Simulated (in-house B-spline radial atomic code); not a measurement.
**RPA and G0W0 on B3LYP (VWN-RPA): At⁶⁺**

Configuration [Xe] 4f14 5d10 6s1, highest spin, mean-field start B3LYP (VWN-RPA). Computed with a B-spline radial code for spherical atoms: all electrons, scalar-relativistic (spin-free one-electron X2C), finite nucleus, each spin shell either full or empty, empty states to l = 9 with an (l + 1/2)⁻⁴ tail; G0W0 by contour deformation at full frequency.

Without the two-electron picture change, the correlation of inner shells comes somewhat too large for so heavy an element.

Command:
```bash
python run_gw.py task.json out
```
Settings (radii: box in bohr, nucleus in fm):
```
Z                        85
electrons                79
configuration            [Xe] 4f14 5d10 6s1
hamiltonian              x2c
method                   b3lyp
lmax                     9
rms_radius               5.53912
spin_polarised           True
box_radius               9.29
intervals                66
ion_configuration        [Xe] 4f14 5d10
```

Time taken, with all properties: 15 s on 1 thread of AMD EPYC 7R43 64-Core Processor (shared host).

Energies (hartree):

```csv
term,value
mean-field total,-22866.16107
Hartree-Fock functional on these orbitals,-22859.65416
direct second order,-8.0215
second-order exchange,1.9898
SOSEX correction,1.8891
```

(1) What is the RPA correlation energy, and what remains with SOSEX?

Quasi-particle levels (eV):

```
  level  occupied  mean field  Σx - vxc     Σc  QP weight     G0W0
  6s up       yes      -83.00     -2.58      ?          ?        ?
5d down       yes     -110.10     -7.82  -0.26      0.962  -118.19
  5d up       yes     -110.51     -7.99  -0.20      0.943  -118.71
6s down        no      -79.45      7.89  -3.12      0.969   -74.69
```

G0W0 = mean field + (Σx - vxc) + Σc, with Σc (partial-wave tail included) taken at the quasi-particle energy. Only the outer levels were computed. Levels of low weight are left out.

(2) Where does G0W0 put 6s up?

(3) What does it cost to remove one electron (to [Xe] 4f14 5d10) by differences of total energies, each species on its own start (correlation terms add to the Hartree-Fock functional)?

Answers

(1) RPA gives -7.152 hartree (-2.46 eV per electron); RPA + SOSEX gives -5.2629, and the second-order doubles -6.0317 hartree (no singles). SOSEX takes back 26 % of the RPA value.

(2) At -87.96 eV, with Σc = -2.37 eV and a quasi-particle weight of 0.975. The tabulated removal energy is 85.1 ± 2 eV (NIST, tabulated theory); the calculation leaves out spin-orbit coupling, Breit and QED terms, and what these don't explain is the method's own error.

(3) B3LYP (VWN-RPA) 87.93 eV, Hartree-Fock functional 85.17 eV, + RPA 87.67 eV, + RPA + SOSEX 86.99 eV, + second order 88.16 eV. Tabulated: 85.1 ± 2 eV (NIST, tabulated theory); the calculation leaves out spin-orbit coupling, Breit and QED terms, and what these don't explain is the method's own error.
